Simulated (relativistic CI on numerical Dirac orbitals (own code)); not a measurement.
Method of calculation: Dirac-Coulomb-Breit CI, orbitals from a KLI potential per configuration, QED by a radiative potential, unscaled Slater integrals (own radial code, finite nucleus).

The strongest absorption lines from the ground level of an ion, among the configurations computed and to levels below about 332 eV (vacuum wavelength in Å, gf): 38.436 (0.28), 38.861 (1.1), 38.933 (0.35), 39.580 (0.069), 39.639 (0.15), 39.657 (0.12), 39.781 (0.46), 40.263 (0.093).

**Question.** Which ion is it?
A. Rn XXXIX
B. Th XLIII
C. Th XLI
D. Th XLV

**Answer.** B. Th XLIII has 48 electrons and the ground level 4s²4p⁶4d¹⁰4f² ³H4; the strongest line goes to 4s²4p⁶4d⁹4f³ ³I°5. The pattern of lines fixes the number of electrons, and along that sequence the line energies rise steadily with the charge (about as its square where n changes within one kind of shell, about linearly where n is kept but much faster in heavy ions where fine structure, which grows about as Z⁴, sets the gap, and irregularly where shells cross), which fixes Z. Configurations outside the model, such as inner-shell arrays, can give stronger lines. At this charge energies of transitions that change n are usually good to better than 1 %, and those within a shell (Δn = 0) to a few per cent.

LS names give the leading component of a level, which can be under half, so a name can repeat, a term be missing and a line seem to break the LS rules.

Time and hardware: the calculation behind this needed 2.6 s (wall time) on one thread (processor not recorded).
